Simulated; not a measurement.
Results of a calculation; reference values are marked as such.
Q: Neutral bohrium, [Rn] 5f14 6d5 7s2. Level of theory: non-relativistic Kohn-Sham, r2SCAN, spin-polarised, spherical densities, point nucleus; meta-GGA in the generalised Kohn-Sham scheme (a radial shooting solver on a logarithmic mesh with Libxc functionals). Every spin shell is full or empty, so the densities are truly spherical. Functionals are evaluated on that one density, not self-consistently. Rank these orbital-free kinetic functionals by their error against the exact value of the orbitals, and give that value: Thomas-Fermi, TF + vW, TF + vW/9, TF + vW/5, LC94, APBEK, revAPBEK, Perdew 92, Thakkar, Pearson, LKT, PG1, DePristo-Kress.

A: Exact: 36733.7 hartree. From best to worst, with 100 (|E| - |E exact|)/|E exact| (equal figures are ties): LC94 +0.05, APBEK +0.06, revAPBEK +0.18, DePristo-Kress -0.19, Perdew 92 -0.61, TF + vW/9 -0.62, Pearson -0.74, Thakkar -0.84, TF + vW/5 +2.24, Thomas-Fermi -4.18, PG1 +11.11, LKT +14.29, TF + vW +27.91.

The calculation behind this needed 0.42 s (wall time) on one thread (processor not recorded).
